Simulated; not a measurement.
Calculated with an electronic-structure code (gas phase, PBE0-D4/def2-TZVP geometries, no zero-point term in ΔE). CCSD(T)/CBS adds triple-zeta CCSD(T) − MP2 to the extrapolated MP2 energy (def2 sets, frozen cores). This one scheme is used for every species. DFT in def2-TZVPP.

`B[SiH](C)C` + H₂O → `BO` + `C[SiH2]C`  (formal hydrolysis of a B–Si bond)

| level | ΔE (kJ/mol) | difference from CCSD(T)/CBS |
| --- | --- | --- |
| PBE-D4 | -167.3 | 1.1 |
| PBE0-D4 | -167.3 | 1.1 |
| ωB97X-V | -173.4 | -5.0 |
| PBE | -170.6 | -2.2 |
| PBE0 | -170.4 | -2.0 |
| MP2/def2-TZVPP | -178.0 | -9.6 |
| CCSD(T)/def2-TZVPP | -173.0 | -4.6 |
| MP2/def2-QZVPP | -175.4 | -7.0 |
| SCS-MP2/def2-QZVPP | -176.9 | -8.5 |
| HF/CBS(def2) | -184.8 | -16.4 |
| CCSD(T)/CBS | -168.4 | 0 |

Largest T1 diagnostic among the species: 0.014.

The D4 term adds +5.3 kJ/mol with B3LYP and +3.1 kJ/mol with PBE0; it sums over pairs of atoms, weighted by their polarisabilities, and B3LYP, whose exchange is more repulsive, gets the larger term. In def2-TZVPP, CCSD(T) changes the Hartree–Fock value by +11.7 kJ/mol (the triples alone add +0.0 kJ/mol) and MP2 changes it by +6.7 kJ/mol.

B3LYP here is the variant with VWN-RPA as its local correlation; programs differ in this.

CCSD(T)/CBS has its own doubt, a few kJ/mol and more with outer-core shells, so smaller differences from it don't rank the levels.

Wall times of runs on species here (3 to 13 atoms): PBE0-D4/def2-TZVPP single point (4 runs), 0.2 to 2.4 s each; wB97X-V/def2-TZVPP single point (4 runs), 0.5 to 6 s each; MP2/def2-QZVPP single point (2 runs), 15 to 17 s each; CCSD(T)/def2-TZVPP single point (4 runs), 0.3 to 44 s each. They ran on 2 to 4 threads of Intel Xeon Platinum 8375C (where recorded). Some hosts were shared, so the times are rough. The program was a development build.
